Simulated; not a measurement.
Values are calculated unless marked as measured or tabulated.
All-electron atom: Ra1.25+ in [Xe] 4f14 5d10 6s1.75 6p6 7s1 (fractional occupations, a model configuration).

Level of theory: Dirac Kohn-Sham, PBE, spin-unpolarised, spherical densities, finite nucleus; Fermi nuclear charge, rms radius 5.7211 fm (a radial shooting solver on a logarithmic mesh with Libxc functionals).

Energy parts (eV):
| part | energy |
|---|---|
| total | -681322.47 |
| kinetic | 815226.48 |
| electron-nucleus | -1740934.61 |
| Hartree | 256393.19 |
| exchange-correlation | -12007.52 |

Orbitals (lengths in bohr, moments of r in powers of bohr; r(max) is where P^2 peaks):
| orbital | occ. | eigenvalue (eV) | <r^4> | r(max) | <r> | <r^2> |
|---|---|---|---|---|---|---|
| 1s1/2 | 2 | -103909.0 | 2.478e-07 | 0.008784 | 0.01457 | 0.0002965 |
| 2s1/2 | 2 | -19085.31 | 0.00003437 | 0.05190 | 0.06046 | 0.004399 |
| 2p1/2 | 2 | -18390.45 | 0.00001988 | 0.03743 | 0.04921 | 0.003056 |
| 2p3/2 | 4 | -15315.50 | 0.00003509 | 0.04586 | 0.05890 | 0.004227 |
| 3s1/2 | 2 | -4739.958 | 0.001227 | 0.1462 | 0.1572 | 0.02844 |
| 3p1/2 | 2 | -4421.402 | 0.001048 | 0.1357 | 0.1480 | 0.02565 |
| 3p3/2 | 4 | -3721.480 | 0.001588 | 0.1525 | 0.1655 | 0.03185 |
| 3d3/2 | 4 | -3203.594 | 0.001019 | 0.1177 | 0.1431 | 0.02405 |
| 3d5/2 | 6 | -3058.428 | 0.001150 | 0.1223 | 0.1484 | 0.02571 |
| 4s1/2 | 2 | -1169.210 | 0.02562 | 0.3265 | 0.3438 | 0.1335 |
| 4p1/2 | 2 | -1027.126 | 0.02641 | 0.3229 | 0.3430 | 0.1340 |
| 4p3/2 | 4 | -848.9516 | 0.03882 | 0.3561 | 0.3786 | 0.1628 |
| 4d3/2 | 4 | -618.9044 | 0.04216 | 0.3450 | 0.3779 | 0.1647 |
| 4d5/2 | 6 | -585.8007 | 0.04705 | 0.3547 | 0.3888 | 0.1741 |
| 4f5/2 | 6 | -284.7100 | 0.05617 | 0.3059 | 0.3850 | 0.1749 |
| 4f7/2 | 8 | -276.4794 | 0.05935 | 0.3103 | 0.3906 | 0.1799 |
| 5s1/2 | 2 | -249.8761 | 0.5086 | 0.6901 | 0.7326 | 0.6002 |
| 5p1/2 | 2 | -196.9663 | 0.6330 | 0.7143 | 0.7681 | 0.6629 |
| 5p3/2 | 4 | -157.8881 | 0.9470 | 0.7868 | 0.8492 | 0.8099 |
| 5d3/2 | 4 | -80.8849 | 1.836 | 0.8676 | 0.9782 | 1.090 |
| 5d5/2 | 6 | -75.3269 | 2.085 | 0.8927 | 1.009 | 1.160 |
| 6s1/2 | 1.75 | -43.1003 | 14.03 | 1.518 | 1.670 | 3.116 |
| 6p1/2 | 2 | -28.9647 | 24.33 | 1.682 | 1.894 | 4.035 |
| 6p3/2 | 4 | -23.1530 | 39.46 | 1.884 | 2.134 | 5.124 |
| 7s1/2 | 1 | -9.2649 | 533.6 | 3.733 | 4.149 | 19.22 |

The highest occupied level is 7s1/2 at -9.265 eV. Summed over all electrons, <r^2> = 76.22 bohr^2, which gives a Langevin (diamagnetic) susceptibility term of -60.4 x 10^-6 cm^3/mol.

The run behind this took 0.16 s on one thread (processor not recorded).
